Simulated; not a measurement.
`C[SiH](O)O` + `[SiH3][SeH]` → `C[Se][SiH3]` + `O[SiH2]O`  (substitution at a C–Si bond)

Gas-phase electronic energies from the program, PBE0-D4/def2-TZVP geometries. CCSD(T)/CBS is the MP2 limit (def2-TZVPP, def2-QZVPP) plus CCSD(T) − MP2 in def2-TZVPP, frozen cores. Functionals use def2-TZVPP. HSE06 is defined as in plane-wave codes. For Se outer-core shells are correlated without core-valence functions, which leaves a few kJ/mol of doubt a bond. Scalar relativity is left out up to krypton. Each species was taken in one conformer, which may not be the lowest.

| level | ΔE (kJ/mol) | difference from CCSD(T)/CBS |
| --- | --- | --- |
| LDA (SPW92) | 64.7 | 7.5 |
| r2SCAN0-D4 | 62.4 | 5.2 |
| HSE06-D4 | 58.8 | 1.6 |
| B2PLYP | 55.9 | -1.3 |
| PBE | 56.9 | -0.3 |
| HSE06 | 59.2 | 2.0 |
| BHLYP | 59.0 | 1.8 |
| LC-ωPBE | 62.9 | 5.7 |
| MP2/def2-TZVPP | 53.9 | -3.3 |
| CCSD/def2-TZVPP | 57.1 | -0.1 |
| CCSD(T)/CBS | 57.2 | 0 |

Largest T1 diagnostic among the species: 0.011.

Leaving LDA and LC-ωPBE aside and taking each functional with its dispersion term where it has one, the values, not all of them listed here, spread over 10.7 kJ/mol, from BLYP-D4 to B97M-V. LDA lies +7.8 kJ/mol from PBE without D4. From BLYP to BHLYP (50 % exact exchange), in def2-TZVPP and without D4, ΔE moves by +5.1 kJ/mol.

CCSD(T)/CBS has its own doubt, a few kJ/mol and more with outer-core shells, so smaller differences from it don't rank the levels.

Wall-clock times of runs on species here (6 to 10 atoms): LC-wPBE/def2-TZVPP single point, 0.95 s on 4 threads; PBE0-D4/def2-TZVP vibrational analysis (4 runs), 27 s to 4 min each on 2 to 4 threads. The processor was Arm Neoverse V1 (where recorded). Some hosts were shared, so the times are rough. The program was a development build.
